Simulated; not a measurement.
The lawrencium ion Lr+, 102 electrons, occupied as [Rn] 5f14 6d1 7s1 (not the ground configuration). Calculated with a radial shooting solver on a logarithmic mesh with Libxc functionals: scalar-relativistic Kohn-Sham, r2SCAN, spin-unpolarised, spherical densities, finite nucleus; meta-GGA in the generalised Kohn-Sham scheme; Fermi nuclear charge, rms radius 5.95 fm (estimated from 0.836 A^(1/3) + 0.57 fm).

Unscreened Slater integrals over Kohn-Sham orbitals (eV).

F0(6d,6d): 9.0477
F2(6d,6d): 4.5569
F4(6d,6d): 2.9453
F0(6d,7s): 8.0684
G2(6d,7s): 3.3920
F0(6d,5f): 11.759
F2(6d,5f): 3.0870
F4(6d,5f): 1.5015
G1(6d,5f): 1.4754
G3(6d,5f): 1.1177
G5(6d,5f): 0.84398
F0(6d,6p): 11.162
F2(6d,6p): 4.7608
G1(6d,6p): 4.9347
G3(6d,6p): 3.0457
F0(7s,7s): 7.5061
F0(7s,5f): 9.5674
G3(7s,5f): 0.44916
F0(7s,6p): 9.2179
G1(7s,6p): 0.96563
F0(5f,5f): 25.139
F2(5f,5f): 12.423
F4(5f,5f): 8.1160
F6(5f,5f): 5.9645
F0(5f,6p): 18.812
F2(5f,6p): 7.8874
G2(5f,6p): 4.7830
G4(5f,6p): 3.5651
F0(6p,6p): 16.302
F2(6p,6p): 8.8804

Derived for the open shells (J is the average intra-shell exchange parameter used in DFT+U). 6d: Racah B = F2/49 - 5 F4/441 = 0.05960 eV, C = 35 F4/441 = 0.2338 eV, C/B = 3.92, F4/F2 = 0.646, J = (F2 + F4)/14 = 0.5359 eV.

Run time: the calculation behind this needed 0.21 s (wall time) on one thread (processor not recorded).
